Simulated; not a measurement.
Two isomers of C2H9BOSi: A = `B[SiH](C)CO`, B = `CB[SiH2]OC`.

Program: an electronic-structure code. Geometries: PBE0-D4/def2-TZVP. ΔE: electronic, gas phase. CCSD(T)/CBS is the MP2 limit (def2-TZVPP, def2-QZVPP) plus CCSD(T) − MP2 in def2-TZVPP, frozen cores. DFT in def2-TZVPP. Each species was taken in one conformer, which may not be the lowest.

(1) Which is lower in electronic energy at CCSD(T)/CBS, and by how much? (Estimate.)

(2) Give E(B) − E(A) in kJ/mol with ωB97M-V, MP2/def2-TZVPP, B2PLYP, PBE-D4, LDA (SPW92), PBE0-D4, CCSD/def2-TZVPP. (Best estimate.)

(3) Does the order hold for the free energy at 298.15 K (harmonic terms from PBE0-D4)? (Estimate.)

Largest T1 diagnostic: 0.011.

Results:

(1) The program gave: B, by 113.5 kJ/mol.

(2) The program gave: ωB97M-V -114.0, MP2/def2-TZVPP -115.8, B2PLYP -120.3, PBE-D4 -107.2, LDA (SPW92) -113.5, PBE0-D4 -110.5, CCSD/def2-TZVPP -116.4. None reverses the order clearly.

(3) The calculation gave: Yes: G(B) − G(A) = -114.5 kJ/mol, for one conformer each.

From BLYP to BHLYP (50 % exact exchange), in def2-TZVPP and without D4, E(B) − E(A) moves by −7.4 kJ/mol. In def2-TZVPP, CCSD(T) changes the Hartree–Fock value by +18.2 kJ/mol (the triples alone add +2.4 kJ/mol) and MP2 changes it by +16.5 kJ/mol.

Wall-clock times of runs on species here (14 atoms): PBE-D4/def2-TZVPP single point (2 runs), 2.2 to 3.4 s each; CCSD(T)/def2-TZVPP single point (2 runs), 2.8 to 5.4 min each. They ran on 4 threads of AMD EPYC 9B14 or Arm Neoverse V1. The hosts were shared with other jobs. The program was a development build.
